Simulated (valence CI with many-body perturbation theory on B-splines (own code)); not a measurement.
Hyperfine factors and g values of Og¹⁴⁺

Method: valence CI with perturbative core correlation (CI+MBPT): four valence electrons over a frozen Dirac-Fock core [Rn] 5f14, a basis of 7 s, 7 p, 8 d, 6 f, 4 g, 1 h functions for each j, with the one-electron correlation potential Σ1 (screened to all orders), the two-electron term Σ2, the three-electron term Σ3, Breit, model QED; selected single and double excitations, second order for the rest, scaled by the run's own slope (own B-spline code, finite nucleus).

No measured levels were compared; by estimate terms of the open shell hold to 2 to 4 % of their energy, and close levels can change places. Excitations out of the core, of the other parity, are not computed and may begin above about 50.9 eV (a cautious bound); beyond it only levels of the ground parity were kept, without lifetimes. The start configuration was taken from a lighter ion of the sequence.

A/g_I is the dipole constant over the nuclear g factor μ/I (μ in nuclear magnetons, uniformly magnetised nucleus), B/Q the quadrupole constant per barn. Both hold the static response of the core; the bare values leave it out. Large factors of s and p1/2 electrons are usually good to 5 to 10 %; those of open d and f shells near neutrality can be off by tens of per cent, and small factors of p3/2, d and f electrons come from cancelling terms and can be off by a factor of two or in sign, in half-filled shells by more. B is blank for J = 1/2, where it vanishes, and for nearly pure S terms. Energies count from the lowest level. Levels with J = 0 are left out.

Levels are named by their leading jj configuration (3d3/2^4 stands for four electrons in 3d with j = 3/2), which in mixed levels can hold well under half, so a name can repeat and another be missing. Letters in brackets count levels of one name in rising energy.

```csv
Level,E (cm⁻¹),g,A/g_I (MHz),A/g_I bare,B/Q (MHz/b),B/Q bare
(6d3/2^3 6d5/2) J=1,61891,1.500,-5130,-1450,1600,1190
(6d3/2^3 6d5/2) J=4,78200,1.072,1450,5170,-630,-1980
(6d3/2^3 6d5/2) J=2,79165,1.219,-1130,3020,6720,5660
(6d3/2^3 6d5/2) J=3,83667,1.131,169,4470,5350,4010
(6d3/2^2 6d5/2^2) J=2 [a],135770,1.275,-1110,586,3460,3300
(6d3/2^2 6d5/2^2) J=4 [a],139810,1.152,213,3970,-3190,-3670
(6d3/2^2 6d5/2^2) J=3 [a],140880,1.181,10.7,3020,1380,1150
(6d3/2^2 6d5/2^2) J=5,147230,1.087,1550,4650,4770,3670
(6d3/2^2 6d5/2^2) J=1,150170,1.096,-470,4520,1240,859
(6d3/2^2 6d5/2^2) J=6,152080,1.078,1480,4990,6140,4630
(6d3/2^2 6d5/2^2) J=3 [b],155460,1.075,1450,5620,1090,862
(6d3/2^2 6d5/2^2) J=2 [b],157010,1.094,1970,5390,3110,2570
(6d3/2^2 6d5/2^2) J=4 [b],157360,1.036,2190,5260,-1090,-574
(6d3/2^2 6d5/2^2) J=2 [c],172330,0.981,3340,7300,-1260,-1410
(6d3/2^2 6d5/2^2) J=4 [c],177960,1.193,-539,3380,10100,8660
(6d3/2^2 6d5/2^2) J=2 [d],191250,1.130,506,4770,-4140,-3260
(6d3/2 6d5/2^3) J=4 [a],214080,1.170,484,3250,-6750,-6280
(6d3/2 6d5/2^3) J=3 [a],214650,1.202,193,2320,1290,1790
(6d3/2 6d5/2^3) J=1 [a],220260,0.982,4080,4170,1820,1100
(6d3/2 6d5/2^3) J=5,223030,1.144,777,4150,-3890,-3560
(6d3/2 6d5/2^3) J=6,224970,1.087,1620,4590,8740,8120
(6d3/2 6d5/2^3) J=2 [a],230220,1.055,1780,5320,4540,3200
(6d3/2 6d5/2^3) J=3 [b],233710,1.091,1530,4660,2240,2940
(6d3/2 6d5/2^3) J=1 [b],248740,1.420,-4280,638,-3870,-2960
(6d3/2 6d5/2^3) J=3 [c],249840,1.066,1960,5080,7610,6120
(6d3/2 6d5/2^3) J=4 [b],252010,1.054,2440,5450,8150,7640
(6d3/2 6d5/2^3) J=2 [b],255070,1.129,540,4140,-10400,-8760
(6d3/2^3 7s) J=1,278810,0.322,-177000,-163000,-3860,-3560
(6d3/2^3 7s) J=2,285850,1.101,179000,169000,-7620,-7060
(6d5/2^4) J=4,299370,1.167,744,3440,-6770,-5280
(6d5/2^4) J=2,309190,1.109,2380,3740,4620,3480
(6d3/2^2 6d5/2 7s) J=3 [a],342630,1.229,97900,93700,-3190,-3480
(6d3/2^2 6d5/2 7s) J=2 [a],344560,1.244,34600,35200,1310,779
(6d3/2^2 6d5/2 7s) J=1 [a],350630,1.802,119000,113000,1960,1370
(6d3/2^2 6d5/2 7s) J=4 [a],355140,1.144,48400,48400,5030,3480
```

Timing: the run behind this took 6.5 min of wall time on one thread of Intel Xeon at 2.3 GHz. The host was shared with other jobs, which can slow a run.
